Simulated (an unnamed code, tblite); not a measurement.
Forces on cis-RuH2(dmpe)2 (C12H34P4Ru) at its PBE-D4/def2-SVP geometry. Charge 0, multiplicity 1.

In the def2 sets Ru takes a core potential; there is no spin–orbit coupling. The xTB rows come from tblite. Single mean-field runs in def2-TZVP are fitted with def2-universal-jkfit.

GFN1-xTB (tblite), largest force 2.64 eV/Å:

```xyz
51
positions Å, forces eV/Å
C    -3.082    0.224    0.604   -0.361   -0.130   -0.148
C    -1.682    0.417    3.058   -0.033   -0.069    0.337
C    -1.541    2.586    1.215   -0.200   -0.072    0.480
C    -1.001    3.142   -0.101    0.006    0.341   -0.432
C     1.857    3.421    0.335    0.232    0.115    0.165
C     0.878    2.815   -2.262    0.047    0.165   -0.411
C     2.789   -2.375    1.361    0.305    0.006    0.031
C     0.281   -2.553    2.685   -0.158   -0.191    0.371
C     0.443   -3.267   -0.102   -0.132   -0.370    0.385
C     0.671   -2.782   -1.532    0.131    0.056   -0.505
C    -1.667   -1.293   -2.337   -0.390   -0.039   -0.126
C     0.884   -0.597   -3.350    0.158    0.097   -0.292
P    -1.394    0.703    1.243   -0.246    0.236   -0.119
P     0.635    2.305   -0.496   -0.456    0.243   -0.013
P     1.009   -1.934    1.096   -0.231   -0.397   -0.236
P     0.073   -1.000   -1.725   -0.155   -0.326   -0.026
Ru    0.597    0.135    0.218    2.429    0.546    0.885
H     1.323    0.698    1.592   -0.549   -0.217   -0.641
H     2.159    0.086   -0.322   -0.856   -0.098    0.129
H    -3.904    0.672    1.201    0.406   -0.282   -0.393
H    -3.179   -0.881    0.629   -0.043    0.596   -0.005
H    -3.178    0.547   -0.451   -0.058   -0.153    0.559
H    -2.538    1.014    3.438    0.511   -0.346   -0.122
H    -0.760    0.692    3.607   -0.579   -0.137   -0.164
H    -1.888   -0.656    3.243    0.070    0.591   -0.020
H    -0.928    2.950    2.068   -0.291   -0.003   -0.471
H    -2.591    2.898    1.406    0.534   -0.060   -0.181
H    -0.890    4.248   -0.080   -0.142   -0.541    0.096
H    -1.687    2.894   -0.940    0.188    0.161    0.495
H     1.788    4.470   -0.021    0.112   -0.572    0.275
H     1.685    3.378    1.428    0.135    0.179   -0.539
H     2.874    3.024    0.145   -0.455    0.356    0.099
H     0.857    3.918   -2.377    0.033   -0.609   -0.043
H     1.852    2.428   -2.618   -0.503    0.280    0.098
H     0.078    2.370   -2.886    0.430    0.309    0.248
H     2.921   -3.409    1.740    0.030    0.604   -0.224
H     3.221   -1.651    2.080   -0.117   -0.485   -0.307
H     3.327   -2.249    0.402   -0.171   -0.187    0.526
H     0.616   -3.586    2.915   -0.236    0.563   -0.031
H    -0.824   -2.537    2.613    0.567   -0.085    0.116
H     0.586   -1.878    3.508   -0.180   -0.434   -0.347
H    -0.641   -3.419    0.090    0.495   -0.007   -0.245
H     0.954   -4.233    0.103   -0.244    0.454   -0.237
H     0.184   -3.440   -2.284    0.233    0.233    0.461
H     1.758   -2.763   -1.765   -0.492   -0.173    0.185
H    -1.694   -1.933   -3.244   -0.070    0.358    0.516
H    -2.260   -1.772   -1.533    0.246    0.195   -0.489
H    -2.139   -0.317   -2.570    0.194   -0.562    0.060
H     0.756   -1.415   -4.089    0.145    0.494    0.361
H     0.448    0.331   -3.769    0.260   -0.516    0.141
H     1.963   -0.421   -3.168   -0.551   -0.118   -0.248
```

GFN2-xTB (tblite), largest force 1.22 eV/Å:

```
C -0.214 -0.024 -0.073
C -0.049 0.000 0.192
C -0.023 -0.096 0.264
C 0.009 0.150 -0.258
C 0.116 0.120 0.092
C -0.017 0.197 -0.255
C 0.182 -0.053 0.017
C -0.094 -0.222 0.215
C -0.095 -0.169 0.226
C 0.111 0.115 -0.232
C -0.202 -0.070 -0.079
C 0.085 0.008 -0.179
P 0.054 0.003 -0.152
P -0.162 -0.040 0.057
P -0.093 -0.016 -0.147
P -0.057 -0.003 0.152
Ru 1.125 0.252 0.408
H -0.483 -0.211 -0.579
H -0.769 -0.071 0.122
H 0.503 -0.210 -0.273
H 0.099 0.564 0.047
H 0.086 -0.116 0.542
H 0.442 -0.251 -0.271
H -0.459 -0.117 -0.329
H 0.089 0.560 -0.169
H -0.165 -0.186 -0.408
H 0.410 -0.185 -0.168
H 0.006 -0.483 0.068
H 0.264 0.030 0.374
H -0.022 -0.552 0.135
H 0.026 0.012 -0.537
H -0.542 0.151 0.021
H 0.002 -0.544 0.120
H -0.459 0.175 0.271
H 0.350 0.220 0.359
H -0.142 0.515 -0.196
H -0.303 -0.341 -0.330
H -0.308 -0.076 0.433
H -0.132 0.515 -0.167
H 0.546 -0.018 -0.032
H -0.083 -0.297 -0.468
H 0.424 0.125 -0.123
H -0.138 0.453 -0.116
H 0.109 0.302 0.357
H -0.435 0.051 0.188
H 0.098 0.345 0.492
H 0.349 0.214 -0.383
H 0.312 -0.471 0.103
H 0.042 0.360 0.447
H 0.170 -0.500 0.264
H -0.563 -0.114 -0.044
```

PBE-D4/def2-TZVP (unnamed code), largest force 0.32 eV/Å:

```
C -0.069 -0.051 -0.056
C 0.014 -0.041 0.093
C -0.069 -0.021 0.224
C 0.011 0.102 -0.194
C 0.082 0.022 0.052
C 0.021 0.006 -0.100
C 0.097 0.018 0.013
C -0.044 -0.013 0.092
C -0.073 -0.115 0.170
C 0.083 0.024 -0.219
C -0.102 0.012 -0.008
C 0.051 0.055 -0.069
P -0.034 0.164 0.025
P -0.096 0.079 0.057
P -0.002 -0.100 -0.090
P 0.052 -0.159 -0.017
Ru -0.190 -0.045 -0.072
H -0.003 0.004 -0.012
H -0.008 -0.006 0.009
H 0.225 -0.114 -0.149
H 0.022 0.313 -0.004
H 0.021 -0.089 0.295
H 0.225 -0.151 -0.105
H -0.271 -0.075 -0.158
H 0.051 0.308 -0.048
H -0.157 -0.099 -0.234
H 0.274 -0.088 -0.065
H -0.021 -0.289 0.007
H 0.181 0.060 0.221
H 0.017 -0.277 0.089
H 0.044 0.014 -0.298
H -0.274 0.118 0.047
H 0.007 -0.287 0.036
H -0.262 0.116 0.093
H 0.213 0.130 0.174
H -0.039 0.272 -0.097
H -0.115 -0.206 -0.189
H -0.148 -0.038 0.260
H -0.082 0.270 -0.064
H 0.304 -0.013 0.015
H -0.079 -0.192 -0.217
H 0.284 0.045 -0.051
H -0.120 0.257 -0.059
H 0.115 0.176 0.206
H -0.290 -0.002 0.071
H 0.020 0.169 0.239
H 0.162 0.130 -0.227
H 0.131 -0.278 0.060
H 0.033 0.209 0.199
H 0.122 -0.268 0.111
H -0.311 -0.056 -0.055
```

Wall-clock times with 51 atoms in the input: PBE-D4/def2-TZVP single point in the unnamed code, 7.5 s on one NVIDIA H100 GPU, with 4 threads of AMD EPYC 7R13. Each time covers all that its run computed. The hosts and some GPUs were shared with other jobs. The unnamed code was a development build.
